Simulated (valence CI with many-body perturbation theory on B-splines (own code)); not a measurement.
**Bk84+: electric-dipole lines**

Computed by relativistic CI+MBPT: three valence electrons over a frozen Dirac-Fock core [Ne], radial functions for each j: 11 s, 11 p, 10 d, 8 f, 5 g, 2 h, with the one-electron correlation potential Σ1, the two-electron term Σ2, the three-electron term Σ3, Breit, model QED; selected CI, second order for the rest, scaled by the run's own slope (own B-spline code, finite nucleus).

No measured spectrum was set against this ion. As an estimate, large intervals hold to a few tenths of a per cent, small ones and those within an open d or f shell to about a per cent.

Lines 101 to 150 of 585 in falling wavelength, among levels below 6636.4 eV, chosen from the strongest by gf and those to the six lowest levels. Wavelengths and rates use the calculated energies. Electric multipoles are in the length gauge, E1 and E2 with the static RPA response of the core. Weak lines are less certain than strong ones. Lines between different terms over intervals too small for the method are left out, as are lines whose strength nearly cancels. The highest levels of a list are the least certain.

Levels are named by their leading jj configuration (3d3/2^4 stands for four electrons in 3d with j = 3/2), which in mixed levels can hold well under half, so a name can repeat and another be missing. Letters in brackets count levels of one name in rising energy.

```csv
λ vac (nm),Upper,Lower,A (s⁻¹),log gf,Branch %
2.108,(3p3/2 3d5/2^2) J=5/2 [a],(3p3/2^2 3d5/2) J=7/2,4.69e+11,-0.73,1.7
2.102,(3d3/2^2 3d5/2) J=5/2 [a],(3p3/2 3d3/2^2) J=3/2 [a],6.42e+11,-0.59,1.5
2.102,(3p1/2 3d3/2 3d5/2) J=5/2 [a],(3p1/2 3p3/2 3d3/2) J=3/2 [a],5.69e+11,-0.65,25.6
2.101,(3s 3d5/2^2) J=3/2,(3s 3p3/2 3d5/2) J=1/2,6.00e+11,-0.80,16.5
2.100,(3d3/2^2 3d5/2) J=9/2,(3p3/2 3d3/2^2) J=7/2,1.11e+12,-0.13,2.8
2.100,(3p3/2 3d5/2^2) J=7/2 [a],(3p3/2^2 3d5/2) J=9/2,2.77e+11,-0.83,1.0
2.100,(3p1/2 3p3/2 3d5/2) J=1/2,(3p1/2 3p3/2^2) J=1/2,8.34e+11,-0.96,12.7
2.099,(3p3/2 3d5/2^2) J=7/2 [a],(3p3/2^2 3d5/2) J=7/2,3.42e+11,-0.74,1.3
2.097,(3s 3p3/2 3d5/2) J=1/2,(3s 3p3/2^2) J=1/2,1.28e+12,-0.77,48.1
2.097,(3p1/2 3d5/2^2) J=9/2,(3p1/2 3p3/2 3d5/2) J=7/2 [b],7.65e+11,-0.30,40.2
2.096,(3p1/2 3d5/2^2) J=3/2,(3p1/2 3p3/2 3d5/2) J=5/2 [b],3.53e+11,-1.03,14.1
2.095,(3s 3d5/2^2) J=7/2,(3s 3p3/2 3d5/2) J=7/2 [b],6.11e+11,-0.49,18.5
2.092,(3p3/2 3d3/2 3d5/2) J=5/2 [d],(3p3/2^2 3d3/2) J=3/2 [b],1.18e+12,-0.33,2.5
2.092,(3d5/2^3) J=5/2,(3p3/2 3d5/2^2) J=7/2 [b],5.17e+11,-0.69,13.2
2.090,(3d3/2 3d5/2^2) J=7/2 [b],(3p3/2 3d3/2 3d5/2) J=5/2 [c],3.09e+11,-0.79,1.4
2.089,(3d3/2^2 3d5/2) J=7/2,(3p3/2 3d3/2^2) J=7/2,2.72e+11,-0.85,0.7
2.088,(3d3/2^2 3d5/2) J=7/2,(3p3/2 3d3/2^2) J=5/2,8.76e+11,-0.34,2.2
2.088,(3p1/2 3d3/2 3d5/2) J=9/2,(3p1/2 3p3/2 3d3/2) J=7/2,9.45e+11,-0.21,87.0
2.085,(3p3/2 3d5/2^2) J=9/2,(3p3/2^2 3d5/2) J=9/2,1.19e+12,-0.11,4.3
2.085,(3p1/2 3d3/2 3d5/2) J=3/2 [a],(3p1/2 3p3/2 3d3/2) J=1/2 [a],3.73e+11,-1.01,22.5
2.084,(3p3/2 3d5/2^2) J=9/2,(3p3/2^2 3d5/2) J=7/2,7.34e+11,-0.32,2.7
2.083,(3d5/2^3) J=9/2,(3p3/2 3d5/2^2) J=9/2,1.38e+12,-0.05,43.1
2.083,(3s 3p3/2 3d5/2) J=5/2 [a],(3s 3p3/2^2) J=5/2,8.79e+11,-0.46,14.3
2.080,(3p3/2 3d3/2 3d5/2) J=7/2 [c],(3p3/2^2 3d3/2) J=5/2,1.70e+12,-0.06,3.6
2.080,(3d3/2^2 3d5/2) J=5/2 [b],(3p3/2 3d3/2^2) J=3/2 [b],1.11e+12,-0.36,2.6
2.080,(3d3/2^2 3d5/2) J=1/2,(3p3/2 3d3/2^2) J=1/2,9.19e+11,-0.92,2.1
2.079,(3d3/2 3d5/2^2) J=5/2 [b],(3p3/2 3d3/2 3d5/2) J=5/2 [c],4.26e+11,-0.78,1.9
2.079,(3p3/2^2 3d5/2) J=3/2,(3p3/2^3) J=3/2,1.61e+12,-0.38,2.9
2.079,(3s 3p1/2 3d5/2) J=5/2 [b],(3s 3p1/2 3p3/2) J=3/2 [b],6.63e+11,-0.59,60.2
2.076,(3d5/2^3) J=3/2,(3p3/2 3d5/2^2) J=1/2,8.70e+11,-0.65,23.3
2.075,(3s 3d3/2 3d5/2) J=7/2 [a],(3s 3p3/2 3d3/2) J=5/2 [b],1.25e+12,-0.19,4.2
2.074,(3p3/2 3d3/2 3d5/2) J=5/2 [c],(3p3/2^2 3d3/2) J=5/2,8.61e+11,-0.48,1.8
2.074,(3p3/2 3d5/2^2) J=5/2 [b],(3p3/2^2 3d5/2) J=5/2 [a],1.13e+12,-0.36,3.8
2.074,(3d3/2 3d5/2^2) J=3/2 [b],(3p3/2 3d3/2 3d5/2) J=1/2 [b],6.97e+11,-0.74,3.1
2.073,(3d3/2 3d5/2^2) J=5/2 [b],(3p3/2 3d3/2 3d5/2) J=7/2 [c],4.01e+11,-0.81,1.8
2.073,(3p3/2 3d5/2^2) J=3/2 [a],(3p3/2^2 3d5/2) J=5/2 [a],1.18e+12,-0.52,4.2
2.072,(3p3/2 3d5/2^2) J=1/2,(3p3/2^2 3d5/2) J=1/2,2.20e+12,-0.55,7.6
2.072,(3p1/2 3p3/2 3d5/2) J=3/2 [b],(3p1/2 3p3/2^2) J=1/2,5.92e+11,-0.82,2.9
2.072,(3s 3d3/2 3d5/2) J=3/2 [b],(3s 3p3/2 3d3/2) J=3/2 [b],5.52e+11,-0.85,1.3
2.071,(3p1/2 3d3/2 3d5/2) J=7/2 [a],(3p1/2 3p3/2 3d3/2) J=5/2 [a],7.00e+11,-0.44,57.2
2.071,(3p3/2 3d3/2 3d5/2) J=1/2 [b],(3p3/2^2 3d3/2) J=3/2 [b],1.34e+12,-0.77,2.8
2.070,(3d3/2^2 3d5/2) J=3/2,(3p3/2 3d3/2^2) J=3/2 [a],6.37e+11,-0.79,1.5
2.069,(3s 3d5/2^2) J=1/2,(3s 3p3/2 3d5/2) J=3/2 [b],1.52e+12,-0.71,42.1
2.069,(3p1/2 3d3/2 3d5/2) J=3/2 [a],(3p1/2 3p3/2 3d3/2) J=3/2 [a],6.53e+11,-0.78,39.4
2.068,(3p1/2 3d3/2 3d5/2) J=1/2,(3p1/2 3p3/2 3d3/2) J=1/2 [a],9.75e+11,-0.90,70.3
2.068,(3p3/2 3d5/2^2) J=3/2 [b],(3p3/2^2 3d5/2) J=5/2 [b],9.92e+11,-0.59,3.3
2.066,(3p1/2 3p3/2 3d5/2) J=5/2 [a],(3s 3p3/2 3d3/2) J=5/2 [a],5.74e+11,-0.66,4.9
2.065,(3s 3p3/2 3d5/2) J=5/2 [b],(3s 3p3/2^2) J=3/2,1.93e+12,-0.13,5.6
2.064,(3s 3p1/2 3d5/2) J=3/2,(3s 3p1/2 3p3/2) J=3/2 [b],2.18e+11,-1.26,9.3
2.061,(3p3/2 3d3/2 3d5/2) J=9/2 [b],(3p3/2^2 3d3/2) J=7/2,1.97e+12,0.10,4.4
```

Time and hardware: the calculation behind this took 51 s of wall time on one thread of Intel Xeon Platinum 8559C (Emerald Rapids). The host was shared, so the time is rough.
